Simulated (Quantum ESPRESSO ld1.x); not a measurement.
Pa68+, 23 electrons, occupied as [Ar] 3d5. All-electron calculation, Dirac Kohn-Sham, revPBE, spin-unpolarised, spherical densities, point nucleus; open shells fill j = l - 1/2 first. Program: ld1.x of Quantum ESPRESSO 7.5.

Radial electron density D(r) = 4 pi r^2 rho(r):

r (bohr)  D(r) (e/bohr)
0.001802          45.35
0.002236          57.83
0.002776          72.34
0.003445          88.39
0.004275          104.9
0.005306          120.3
0.006586          132.3
0.008173          138.7
0.01014           138.2
0.01259           131.9
0.01563           123.8
0.01939           120.9
0.02407           128.8
0.02987           146.6
0.03707           163.2
0.04601           162.8
0.05711           139.8
0.07087           110.3
0.08796           98.99
0.1092            107.4
0.1355            106.7
0.1682            76.97
0.2087            35.84
0.259             9.867
0.3215            1.451
0.399           0.09951
0.4952         0.002687

D(r) has 3 maxima, at r = 0.00893, 0.0411, 0.122 bohr, and minima at 0.0186, 0.0866 bohr, inside which lie 2.08, 11.16 electrons.

Timing: the calculation behind this took 1.4 s of wall time on one thread (processor not recorded).
